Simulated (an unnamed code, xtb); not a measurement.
PBE against PBE0 for H5NSi2, multiplicity 1. Each level is taken at its own relaxed geometries (xtb for GFN2-xTB; the unnamed code for the rest; where no basis is named, def2-TZVP; correlated levels with the program's default frozen cores; DFT functionals carry a dispersion term only where D3 is named).

The structure compared is the lowest at PBE0 among those that both levels reach and that pass the checks made (modes over 15 cm⁻¹, clear bonding, no singlet with degenerate open orbitals and, where defined, T1 under 0.022 for singlets or 0.03 for open shells and <S²> within 0.1 of the pure value). Its geometry at PBE0:

```xyz
8

N     -0.0157     0.9411    -0.1670
Si     1.1199    -0.3521     0.0066
Si    -1.1078    -0.3688     0.1225
H     -0.0324     1.9303    -0.3448
H      1.9035    -0.7368    -1.1977
H      2.0257    -0.3092     1.1857
H     -1.8871    -0.3385     1.3891
H     -2.0062    -0.7660    -0.9945
```
Charge 0, spin multiplicity 1.

| quantity | GFN2-xTB | PBE | PBE0 | MP2 | PBE − PBE0 |
|---|---|---|---|---|---|
| N[Si][SiH3] (Cs) above N1[SiH2][SiH2]1 (C2v) (kcal/mol) | - | 5.6 | 7.9 | - | -2.3 |
| [H]/N=[SiH]\[SiH3] (Cs) above N1[SiH2][SiH2]1 (C2v) (kcal/mol) | - | 19.0 | 23.3 | - | -4.3 |
| [SiH2]=N[SiH3] (Cs) above N1[SiH2][SiH2]1 (C2v) (kcal/mol) | - | 7.4 | 8.8 | 1.3 | -1.4 |
| [SiH]N[SiH3] (Cs) above N1[SiH2][SiH2]1 (C2v) (kcal/mol) | - | 0.0 | 0.4 | - | -0.4 |
| formed Si–H (bonds: 2 H–N, 4 H–Si, 1 N–Si, 1 Si–Si) (C1) above N1[SiH2][SiH2]1 (C2v) (kcal/mol) | - | 12.8 | 15.8 | 20.7 | -3.1 |
| N[SiH]=[SiH2] (C1) above N1[SiH2][SiH2]1 (C2v) (kcal/mol) | - | 11.3 | 15.2 | - | -3.9 |
| mean N–H bond (Å) | 1.008 | 1.014 | 1.005 | 1.008 | +0.009 |
| mean N–Si bond (Å) | 1.743 | 1.744 | 1.730 | 1.738 | +0.014 |
| mean Si–H bond (Å) | 1.465 | 1.498 | 1.487 | 1.479 | +0.010 |
| mean Si–Si bond (Å) | 2.279 | 2.248 | 2.231 | 2.237 | +0.017 |
| highest mode (cm⁻¹) | 3398 | 3524 | 3650 | 3622 | -127 |
| harmonic zero-point energy (kcal/mol) | 28.55 | 29.71 | 30.86 | 31.43 | -1.15 |

A dash: that level gave no like point that passes the checks.

Energy differences are electronic, without zero-point terms. The ab initio and DFT runs are restricted. MP2 started from a stationary point reached with PBE0/def2-TZVP. Only some starts were tried; other isomers or loose complexes may lie lower. Modes are matched by rank, not by symmetry. 

PBE0 is itself an approximate functional, so these are differences between two approximations. Differences are taken before rounding.
Bonds are judged by distance (1.2 times the sum of covalent radii, 1.32 for bridging hydrogen, 1.5 where pieces are held stiffly; atoms across a flat four-ring of two O, N, S or halogen bridges, and doubly bridged s-block atoms, are not joined).
